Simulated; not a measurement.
Input (r2SCAN0/def2-TZVPD):

Input:
```yaml
crystal:
  periodic: [false, false, false]
  atoms:
    - {symbol: Zn, position_ang: [-0.00093466, 0.01832399, 0.00229804]}
    - {symbol: O, position_ang: [1.35673545, 0.09577826, -1.15640362]}
    - {symbol: H, position_ang: [1.76160617, 0.93755163, -1.43510186]}
    - {symbol: O, position_ang: [-1.34486906, -0.32841800, 1.12722789]}
    - {symbol: H, position_ang: [-1.82849740, 0.37384644, 1.59956645]}
basis:
  gaussian:
    orbitals: def2-TZVPD
hamiltonian:
  xc: {name: r2SCAN0}
total_charge: 1
magnetization: {spin_polarized: true, initial_magnetization: 1}
output: {forces: true}
```

Output:

```
WARN dft: RAYON_NUM_THREADS=1 ignored (pool sized by the plan → 1); use --threads N
Functional definition: r2SCAN0
integrals: 0.07 GiB planned
1007 factors; their error is unknown
mean field: 0.84 GiB planned
mean field evaluation 1: about -52499.0328 eV, gradient 1.1e2 eV
mean field evaluation 2: about -52362.5916 eV, gradient 2.3e2 eV
mean field evaluation 4: about -52533.8807 eV, gradient 1.4e1 eV
mean field evaluation 8: about -52534.5350 eV, gradient 4.3e-2 eV
mean field evaluation 16: about -52534.6402 eV, gradient 1.2e-4 eV
mean field evaluation 32: about -52533.2108 eV, gradient 4.8e-2 eV
mean field -52534.64020732 eV, -1930.6124183608 hartree, gradient 5.7e-6 eV, S^2 0.774949; 5 other end points of the search recorded, 0 dependent functions left out
the calculation of the forces begins
reference -52534.64023261 eV, -1930.6124192902 hartree; 24, 23 occupied and 125, 126 virtual orbitals, 1007 factors
Total energy: -52534.64023261 eV, -1930.6124192902 hartree
Atom 0 at    -0.000935     0.018324     0.002298 Å, force     0.004561    -0.089421    -0.011214 eV/Å
Atom 1 at     1.356735     0.095778    -1.156404 Å, force    -0.125760     0.335057     0.135270 eV/Å
Atom 2 at     1.761606     0.937552    -1.435102 Å, force    -0.149048    -0.333138     0.100701 eV/Å
Atom 3 at    -1.344869    -0.328418     1.127228 Å, force     0.089852     0.368912    -0.046984 eV/Å
Atom 4 at    -1.828497     0.373846     1.599566 Å, force     0.180394    -0.281410    -0.177772 eV/Å
Dipole moment:    -0.029729     0.582845     0.073095 e Å
```
